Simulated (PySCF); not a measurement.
# How the electrostatic solvation energy scales with the dielectric constant

System: C₃H₁₀BeOSi, singlet, geometry from GFN2-xTB (such geometries of metal compounds can be far from the true shape). Level: B3LYP/6-31G (PySCF). Sums are taken with unrounded values, so a last digit can differ.

IEF-PCM at a fixed geometry gives E(solvent) - E(gas) = -1.51 kcal/mol in 2-propanol (ε = 19.264). Other solvents: dichloromethane (ε = 8.93), chloroform (ε = 4.7113).

Problem. Estimate the other solvents by scaling with f(ε) = (ε - 1)/(2ε + 1) (Onsager, for a dipole).

Solution. f = 0.4621 for 2-propanol; each estimate is -1.51 × f(ε)/0.4621.
| solvent | f(ε) | estimate (kcal/mol) | IEF-PCM run (kcal/mol) |
|---|---|---|---|
| dichloromethane | 0.4205 | -1.37 | -1.35 |
| chloroform | 0.3561 | -1.16 | -1.12 |
The scaling leaves out higher multipoles, the cavity's shape and the solute's polarisation. Cavity and dispersion terms are in neither column.
